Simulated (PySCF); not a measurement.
**cis-Ti(NHMe2)2F4: computed shieldings and shifts**

cis-Ti(NHMe2)2F4, C4H14F4N2Ti, point group C1.

Bonds: Ti1-N2, Ti1-F12, Ti1-N13, Ti1-F23, Ti1-F24, Ti1-F25, N2-C3, N2-C4, N13-C14, N13-C15. N2 carries H5; C3 carries H6, H7, H8; C4 carries H9, H10, H11; N13 carries H16; C14 carries H17, H18, H19; C15 carries H20, H21, H22.

GIAO calculations in PySCF 2.14.0 with density-fitted response routines on the PBE0-D3(BJ)/def2-SVP structure: isolated species, non-relativistic, equivalent atoms averaged; basis pcSseg-1 (pcSseg-2 on Ti).

Problem. Give the isotropic shieldings (ppm) with B3LYP, PBE, PBE0.

Solution. 
```tsv
atoms	environment	B3LYP	PBE	PBE0
Ti1	Ti bonded to 4 F, 2 N	42	-80	92
F12/F23	fluorine bonded to Ti	-118.4	-133.4	-105.0
F24/F25	fluorine bonded to Ti	-42.5	-67.5	-28.7
N2/N13	nitrogen bonded to 2 C, Ti, H	196.6	194.9	205.7
C3/C4/C14/C15	carbon bonded to N, 3 H	137.9	138.1	144.0
H6/H7/H8/H9/H10/H11/H17/H18/H19/H20/H21/H22	hydrogen on a carbon bonded to N	28.80	28.60	28.71
H5/H16	hydrogen on a nitrogen bonded to 2 C, Ti	30.80	30.55	30.69
HOMO–LUMO gap (eV)	–	6.14	4.24	6.70
```

Problem. And the chemical shifts, against references computed in the same way?

Solution. 
| atoms | nucleus, reference | B3LYP | PBE | PBE0 |
| --- | --- | --- | --- | --- |
| Ti1 | $^{49}$Ti, TiCl4 | -1044 | -908 | -1033 |
| F12/F23 | $^{19}$F, CFCl3 | 290.3 | 278.2 | 282.3 |
| F24/F25 | $^{19}$F, CFCl3 | 214.4 | 212.2 | 205.9 |
| N2/N13 | $^{15}$N, NH3 | 67.0 | 70.2 | 59.9 |
| C3/C4/C14/C15 | $^{13}$C, TMS | 41.4 | 41.9 | 40.4 |
| H6/H7/H8/H9/H10/H11/H17/H18/H19/H20/H21/H22 | $^{1}$H, TMS | 2.59 | 2.60 | 2.56 |
| H5/H16 | $^{1}$H, TMS | 0.59 | 0.65 | 0.58 |

Problem. Which part of the shielding of Ti1 depends on the functional?

Solution. Diamagnetic: B3LYP 1610, PBE 1612, PBE0 1610 ppm; paramagnetic: B3LYP -1568, PBE -1692, PBE0 -1518 ppm. The diamagnetic part, set mainly by inner electrons, hardly moves; the paramagnetic part goes with low-lying magnetically allowed excitations and carries the spread.

The averaged F atoms aren't alike in the static structure (σ from -128 to -109 ppm); the average presumes fast exchange among these sites. Unscaled 19F shifts against computed CFCl3 carry errors that often reach 10 to 50 ppm. Experimental scales use liquid or dissolved standards, which lie at an offset from isolated NH3 (liquid NH3: subtract about 20 ppm).

Wall time of the runs with 25 atoms in the input: B3LYP/pcSseg-1 Ti:pcSseg-2 NMR shielding, 40 s; PBE/pcSseg-1 Ti:pcSseg-2 NMR shielding, 54 s; PBE0/pcSseg-1 Ti:pcSseg-2 NMR shielding, 57 s. They ran on 2 threads of AMD EPYC 9R45. This isn't a like-for-like benchmark. The hosts were shared, so the times are rough.
